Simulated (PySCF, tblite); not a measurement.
Isomers of C5H13NSSi. Method: GFN2-xTB as coded in tblite; computed harmonic values from a numerical Hessian at the method's own geometry, unscaled. This tight-binding method is rough: wavenumbers can miss measured ones by several per cent, in bad cases by 10 to 20. Modes of hydrogen on silicon and sulfur can be 10 to 20 % off. One conformer each.

Electronic energies: PBE0/pcSseg-1 single points on the GFN2-xTB geometries (PySCF, gas phase).

```json
{"SMILES": "C=C(C)CN(C)[SiH2]S", "electronic energy, lowest = 0 (kJ/mol)": "12.5"}
{"SMILES": "C=C(SC)[C@H](C)[SiH2]N", "electronic energy, lowest = 0 (kJ/mol)": "45.0"}
{"SMILES": "[H]/N=C\\C(C)(C)[SiH2]SC", "electronic energy, lowest = 0 (kJ/mol)": "34.7"}
{"SMILES": "[H]/N=C(/CC)CCS[SiH3]", "electronic energy, lowest = 0 (kJ/mol)": "45.3"}
{"SMILES": "CN(CC1CC1)[SiH2]S", "electronic energy, lowest = 0 (kJ/mol)": "37.5"}
{"SMILES": "C=CCCN(C)[SiH2]S", "electronic energy, lowest = 0 (kJ/mol)": "38.1"}
{"SMILES": "CCC1(N[SiH2]S)CC1", "electronic energy, lowest = 0 (kJ/mol)": "0.0"}
```

Problem. How do GFN2-xTB zero-point energies change the relative energies?

Solution. 
| SMILES | ZPE (kJ/mol) | of it from modes above 1550 cm⁻¹ | electronic (kJ/mol) | with ZPE, lowest = 0 (kJ/mol) | lowest mode (cm⁻¹) | rings |
| --- | --- | --- | --- | --- | --- | --- |
| CCC1(N[SiH2]S)CC1 | 440.5 | 226.6 | 0.0 | 0.0 | 29 | 1 |
| C=C(C)CN(C)[SiH2]S | 437.2 | 232.1 | 12.5 | 9.2 | 31 | 0 |
| [H]/N=C\C(C)(C)[SiH2]SC | 442.9 | 238.1 | 34.7 | 37.1 | 38 | 0 |
| CN(CC1CC1)[SiH2]S | 442.5 | 222.6 | 37.5 | 39.4 | 43 | 1 |
| C=CCCN(C)[SiH2]S | 438.6 | 232.1 | 38.1 | 36.2 | 15 | 0 |
| C=C(SC)[C@H](C)[SiH2]N | 437.9 | 242.0 | 45.0 | 42.4 | 37 | 0 |
| [H]/N=C(/CC)CCS[SiH3] | 440.7 | 233.4 | 45.3 | 45.5 | 32 | 0 |

The zero-point energies span 5.7 kJ/mol, from `C=C(C)CN(C)[SiH2]S` to `[H]/N=C\C(C)(C)[SiH2]SC`. The lowest isomer stays, but the order above it changes.

Problem. And how do the electronic energies of GFN2-xTB itself compare?

Solution. `CCC1(N[SiH2]S)CC1` 0.0; `C=C(C)CN(C)[SiH2]S` 22.0; `[H]/N=C\C(C)(C)[SiH2]SC` 125.9; `CN(CC1CC1)[SiH2]S` 18.7; `C=CCCN(C)[SiH2]S` 45.2; `C=C(SC)[C@H](C)[SiH2]N` 149.0; `[H]/N=C(/CC)CCS[SiH3]` 84.3 kJ/mol, lowest = 0. Against the energies above, taken from the same isomer `CCC1(N[SiH2]S)CC1`, the largest difference is 104.0 kJ/mol.

Problem. What do entropy and thermal enthalpy add at 298.15 K and 1 bar (rigid rotor, harmonic oscillator, one conformer each)?

Solution. 
```csv
SMILES,point group,symmetry number,S (J/(mol K)),H − H(0) (kJ/mol),ZPE + H − H(0) − TS (kJ/mol)
CCC1(N[SiH2]S)CC1,C1,1,452.4,33.25,338.9
C=C(C)CN(C)[SiH2]S,C1,1,461.4,34.49,334.1
[H]/N=C\C(C)(C)[SiH2]SC,C1,1,461.2,34.89,340.3
CN(CC1CC1)[SiH2]S,C1,1,445.5,32.31,342.0
C=C(SC)[C@H](C)[SiH2]N,C1,1,458.5,35.02,336.2
[H]/N=C(/CC)CCS[SiH3],C1,1,452.1,33.14,339.0
```

Not tabulated: `C=CCCN(C)[SiH2]S` (lowest mode only 14 cm⁻¹).

Wall time of the runs with 21 atoms in the input: PBE0/pcSseg-1 NMR shielding in PySCF (7 runs), 41 s to 1.8 min each. They ran on one thread of various Arm Neoverse and Intel Xeon processors. The hosts were shared with other jobs, which can slow a run.
